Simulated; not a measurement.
The gradient vanishes at this geometry of SiH5.

```xyz
6

Si     0.0000     0.0000     0.0642
H      0.0000     0.0000     1.5510
H      1.5044     0.0000    -0.4037
H      0.0000     1.5044    -0.4037
H     -1.5044     0.0000    -0.4037
H      0.0000    -1.5044    -0.4037
```
Charge 0, spin multiplicity 2.

### Question
A frequency calculation with Hartree-Fock/6-31G, unrestricted follows. What does it show?

### Answer
Saddle of order 3, 574i, 574i, 572i cm⁻¹. Vibrational wavenumbers (cm⁻¹): 574i, 574i, 572i, 830, 945, 945, 1122, 1341, 1682, 1682, 1904, 2294. The lowest imaginary mode moves mainly H4, H6. Stepping along it and relaxing lowers the energy by 33.6 kcal/mol: it ends as separated H4Si + H (closest contact H4···H5 4.1 Å), SMILES [H].[SiH4], and the point group is then Cs (shallow minimum of a very loose contact (lowest mode 31 cm⁻¹)). At the final point <S²> = 0.75. At the end point: Which piece holds the spin is not read from the run. At the end point: Distances between the pieces and their soft modes are only loosely converged.
